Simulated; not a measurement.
System: SnSiH₄, charge 0, singlet. A triplet may lie lower; no result for it is given here. SnSiH4 (SMILES [SiH3][SnH]).
B3LYP-D3(BJ)/def2-TZVP minimum from the program:
```xyz
6

Sn     0.0269     0.5370     0.4376
H     -0.3860     1.5294    -0.9817
Si    -0.0525    -1.5950    -1.1685
H      0.9353    -1.4461    -2.2725
H     -1.4004    -1.7244    -1.7876
H      0.2435    -2.8785    -0.4794
```

Total energies in def2-TZVPP, 12 correlated electrons, 14 frozen orbitals. UHF or UKS for unpaired electrons; spin-orbit terms are left out. Cores are frozen in correlated methods (noble-gas shells, and filled d and f shells in the p block). Past Kr the def2 sets carry scalar-relativistic core potentials. Spin-orbit terms, left out, reach several kcal/mol for Br and I, and more for heavier atoms. The restricted determinant of H4SiSn ([SiH3][SnH], singlet) is unstable towards broken spin symmetry in at least one set run.

```tsv
method	program	energy (Eh)	minus CCSDT(Q) (mEh)
HF	unnamed code	-504.59224	269.76
MP2	unnamed code	-504.80812	53.88
CCSD	unnamed code	-504.85178	10.23
CCSD(T)	unnamed code	-504.86025	1.75
CCSDT(Q)	unnamed code	-504.86200	0.00
```

Rough core times of the program's runs on a shared machine: CCSD(T) under 20 s, CCSDT(Q) 30 min.
